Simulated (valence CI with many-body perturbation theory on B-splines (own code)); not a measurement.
# Hyperfine factors and g values of Mt26+

Calculated by configuration interaction combined with many-body perturbation theory (CI+MBPT): five valence electrons over a frozen Dirac-Fock core [Xe] 4f14 5d10, a basis of 7 s, 7 p, 7 d, 7 f, 4 g, 2 h functions for each j, with the one-electron correlation potential Σ1 (screened to all orders), the two-electron term Σ2, the three-electron term Σ3, Breit, model QED; selected single and double excitations, second order for the rest (own B-spline code, finite nucleus).

The last digits are not significant, and no measured levels were compared; by estimate large intervals hold to a few tenths of a per cent, small ones and those within an open d or f shell to about a per cent. Core correlation moves these levels by up to 28000 cm⁻¹, and in measured spectra 5 to 20 % of such shifts remained as error; rates that hang on mixing are uncertain with them. Among the levels kept, up to 400 cm⁻¹ of a level comes from second order outside the variational space, and about a tenth of that is noise between levels of different J, which matters for small intervals. The start configuration was taken from a lighter ion of the sequence.

A/g_I is the dipole constant over the nuclear g factor μ/I (μ in nuclear magnetons, uniformly magnetised nucleus), B/Q the quadrupole constant per barn. Both hold the static response of the core; the bare values leave it out. Large factors of s and p1/2 electrons are usually good to 5 to 10 %; those of open d and f shells near neutrality can be off by tens of per cent, and small factors of p3/2, d and f electrons come from cancelling terms and can be off by a factor of two or in sign, in half-filled shells by more. B is blank for J = 1/2, where it vanishes, and for nearly pure S terms. Energies count from the lowest level.

Levels are named by their leading jj configuration (3d3/2^4 stands for four electrons in 3d with j = 3/2), which in mixed levels can hold well under half, so a name can repeat and another be missing. Letters in brackets count levels of one name in rising energy.

```csv
Level,E (cm⁻¹),g,A/g_I (MHz),A/g_I bare,B/Q (MHz/b),B/Q bare
(5f5/2^3 6s^2) J=9/2,0.0,0.805,3860,4050,882,749
(5f5/2^4 6s) J=7/2,13680,0.571,-156000,-149000,-3880,-2900
(5f5/2^3 6s^2) J=3/2,23846,0.785,3670,3770,-445,-390
(5f5/2^4 6s) J=9/2,26369,0.919,128000,122000,-4280,-3250
(5f5/2^4 6s) J=3/2,37721,0.579,-266000,-253000,3050,2380
(5f5/2^3 6s^2) J=5/2,37772,0.786,4080,4050,274,249
(5f5/2^4 6s) J=5/2,42078,1.168,267000,255000,3870,3000
(5f5/2^2 5f7/2 6s^2) J=11/2 [a],47752,0.978,3110,3570,2280,1620
(5f5/2^3 5f7/2 6s) J=11/2 [a],59234,1.040,80900,77500,-2490,-2010
(5f5/2^2 5f7/2 6s^2) J=9/2 [a],61748,1.003,3060,3750,-2160,-1710
(5f5/2^3 5f7/2 6s) J=9/2 [a],62627,0.937,-30600,-28500,-3300,-2550
(5f5/2^3 5f7/2 6s) J=1/2,67808,-0.420,-474000,-453000,,
(5f5/2^2 5f7/2 6s^2) J=5/2 [a],69145,0.973,3250,3560,-4290,-3290
(5f5/2^2 5f7/2 6s^2) J=13/2,69305,1.020,2980,3680,6550,4740
(5f5/2^2 5f7/2 6s^2) J=3/2 [a],69762,1.301,1800,3030,-2180,-1810
(5f5/2^3 5f7/2 6s) J=7/2 [a],70983,0.956,-64700,-60500,-4550,-3410
(5f5/2^2 5f7/2 6s^2) J=7/2 [a],71785,0.995,3100,3740,-4840,-3690
(5f5/2^5) J=5/2,71796,0.709,6330,4790,-5630,-4250
(5f5/2^3 5f7/2 6s) J=3/2 [a],73292,0.739,7140,6440,-2990,-2140
(5f5/2^3 5f7/2 6s) J=13/2 [a],74354,1.058,45900,44600,656,221
(5f5/2^3 5f7/2 6s) J=5/2 [a],76214,0.902,-31700,-29600,-3620,-2570
(5f5/2^4 6s) J=1/2,79459,2.606,1300000,1240000,,
(5f5/2^2 5f7/2 6s^2) J=7/2 [b],80288,1.070,2710,3220,2090,1400
(5f5/2^3 5f7/2 6s) J=9/2 [b],80674,1.010,92600,88600,-4540,-3360
(5f5/2^3 5f7/2 6s) J=15/2 [a],81043,1.061,44600,43400,4040,2630
(5f5/2^3 5f7/2 6s) J=7/2 [b],81156,1.280,173000,165000,5490,3970
(5f5/2^2 5f7/2 6s^2) J=15/2,81751,1.039,2870,3710,11400,8220
(5f5/2^3 5f7/2 6s) J=5/2 [b],83259,1.497,174000,167000,-75.9,-388
(5f5/2^3 5f7/2 6s) J=11/2 [b],84171,0.900,-57200,-53900,-308,-326
(5f5/2^3 5f7/2 6s) J=17/2,87596,1.098,86900,83700,5680,3750
(5f5/2^2 5f7/2 6s^2) J=5/2 [b],88814,1.113,2650,3590,4260,3290
(5f5/2^2 5f7/2 6s^2) J=1/2,89067,0.240,6410,7010,,
(5f5/2^2 5f7/2 6s^2) J=3/2 [b],89168,1.063,2920,3840,1430,1230
(5f5/2^3 5f7/2 6s) J=13/2 [b],90799,0.931,-35200,-32900,2230,1540
(5f5/2^2 5f7/2 6s^2) J=11/2 [b],90995,1.049,2800,3480,4560,3070
(5f5/2^3 5f7/2 6s) J=7/2 [c],91938,0.967,103000,98700,-4620,-3310
(5f5/2^3 5f7/2 6s) J=3/2 [b],92910,0.589,134000,127000,1910,1390
(5f5/2^3 5f7/2 6s) J=15/2 [b],93301,0.954,-31700,-29400,5870,4100
(5f5/2^3 5f7/2 6s) J=5/2 [c],96190,0.910,90300,86100,-3240,-2380
(5f5/2^2 5f7/2 6s^2) J=9/2 [b],97386,1.098,2620,3390,4500,3120
```

The calculation behind this took 27 min of wall time on one thread of Arm Neoverse V1. The host was shared with other jobs.
